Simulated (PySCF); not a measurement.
Work out the structure from these simulated measurements.

Elements present: C, H, S and Si. Monoisotopic mass: 104.0116 u.

* UV, first state: lowest singlet excitation: 5.75 eV (216 nm, f = 0.007) [TDDFT CAM-B3LYP/def2-SVPD]
* Triplet: lowest triplet excitation (Tamm–Dancoff): 5.35 eV [TDA CAM-B3LYP/def2-SVPD]
* NMR, other nuclei: isotropic shieldings of nuclei other than C and H, by class: 404 (1 Si), 637 (1 S) ppm [GIAO PBE0/pcSseg-1]
* UV, strongest line: among the 10 lowest singlet transitions: S9 at 7.73 eV (160 nm, f = 0.130) [TDDFT CAM-B3LYP/def2-SVPD]
* 13C NMR: chemical shifts (computed TMS as zero) by class: 13.7 (1 C), 11.4 (2 C) ppm [GIAO PBE0/pcSseg-1]
* Valence photoelectron: vertical ionisation energy: 9.03 eV [ΔSCF CAM-B3LYP/def2-SVPD]
* Rotational structure: rotational constants A, B, C: 6.620, 1.879, 1.587 GHz [PBE0-D3(BJ)/def2-SVP]
* 1H NMR: chemical shifts (computed TMS as zero) by class: 4.54 (3 H), 1.53 (1 H), 0.82 (2 H), 0.53 (2 H) ppm [GIAO PBE0/pcSseg-1]

Gas-phase values; electronic properties from PySCF, density fitting. Levels stand in brackets. Isolated species at its PBE0-D3(BJ)/def2-SVP geometry (one conformer only). NMR values are class means; diastereotopic atoms form classes of their own.

Problem. Which formula fits the mass and the elements?

Solution. C3H8SSi (calculated 104.0116). No other formula that holds each of these elements comes within 0.0003 u with a fitting electron parity and a possible valence count.

Problem. Give a SMILES that accounts for the data.

Solution. Numbering: `[SiH3:1][S:2][CH:3]1[CH2:4][CH2:5]1`. Its formula, C3H8SSi, gives 1 degree of unsaturation: 1 ring and 0 π bonds in the structure found. 3 carbons fall into 2 classes; from least to most shielded: ring sp3 carbon bound to sulfur [C3] (13.7 ppm), three-membered-ring carbon [C4/C5] (11.4 ppm, 2 C). Hydrogen classes from least to most shielded: 3 H on an SiH3 silicon, Si1 (4.54 ppm), 1 H on an sp3 carbon bound to sulfur, C3 (1.53 ppm), 2 H on 2 three-membered-ring carbons, C4/C5 (0.82 ppm), 2 H on 2 three-membered-ring carbons, C4/C5 (0.53 ppm). The other shieldings belong to: 404 ppm, SiH3 silicon [Si1]; 637 ppm, sulfur bonded to C and Si [S2]. The first electron is taken from the HOMO, whose largest Löwdin shares are 0.66 on the sulfur bonded to C and Si, 0.09 on the sp3 carbon bound to sulfur, 0.09 on the SiH3 silicon and 0.06 on a three-membered-ring carbon. The optimised geometry has point group C1 and is an asymmetric top. Structure: `C1C(S[SiH3])C1`. The assignments are read from this structure; whether some other isomer fits the data as well wasn't checked.

Conformer computed: `[SiH3:1][S:2][CH:3]1[CH2:4][CH2:5]1`: Si1–S2–C3–C4 142°.

Wall times with 13 atoms in the input: PBE0/pcSseg-1 NMR shielding, 11 s; PBE0-D3(BJ)/def2-SVP geometry optimisation, 30 s; TDDFT CAM-B3LYP/def2-SVPD, 54 s. They ran on one thread of AMD EPYC 7R43. Each time covers all that its run computed. The hosts were shared with other jobs.
